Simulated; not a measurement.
Program: an electronic-structure code. Geometries: PBE0-D4/def2-TZVP. ΔE: electronic, gas phase. CCSD(T)/CBS adds triple-zeta CCSD(T) − MP2 to the extrapolated MP2 energy (def2 sets, frozen cores). This one scheme is used for every species. Functionals use def2-TZVPP. One conformer a species, not always the lowest.

`BOB(N)Cl` + `OC=S` → `NB(Cl)OC=S` + `BO`  (ligand exchange at a B–O bond)

```
             level  ΔE (kJ/mol)  difference from CCSD(T)/CBS
           PBE0-D4         -7.3                          0.7
        r2SCAN0-D4         -5.9                          2.1
          PBE-QIDH         -7.8                          0.2
            revPBE         -5.8                          2.2
            r2SCAN         -5.4                          2.6
           LC-ωPBE         -7.4                          0.6
CCSD(T)/def2-TZVPP        -10.2                         -2.2
     HF/def2-QZVPP         -1.0                          7.0
SCS-MP2/def2-QZVPP         -8.4                         -0.4
     MP2/CBS(def2)         -8.9                         -0.9
       CCSD(T)/CBS         -8.0                            0
```

Largest T1 diagnostic among the species: 0.018.

Leaving LDA and LC-ωPBE aside and taking each functional with its dispersion term where it has one, the values, not all of them listed here, spread over 2.9 kJ/mol, from CAM-B3LYP-D4 to B97M-V. In def2-TZVPP, CCSD(T) changes the Hartree–Fock value by −8.5 kJ/mol (the triples alone add −1.4 kJ/mol) and MP2 changes it by −9.3 kJ/mol.

CCSD(T)/CBS has its own doubt, a few kJ/mol and more with outer-core shells, so smaller differences from it don't rank the levels.

Wall-clock times of runs on species here (5 to 9 atoms): PBE0-D4/def2-TZVPP single point (4 runs), 0.65 to 3.7 s each; B3LYP-D4/def2-TZVPP single point (4 runs), 0.85 to 4.8 s each; MP2/def2-QZVPP single point (2 runs), 14 to 24 s each; PBE0-D4/def2-TZVP vibrational analysis (4 runs), 13 s to 2.3 min each. They ran on 2 to 4 threads of various Arm Neoverse and Intel Xeon processors (where recorded). Some hosts were shared, and the program was a development build.
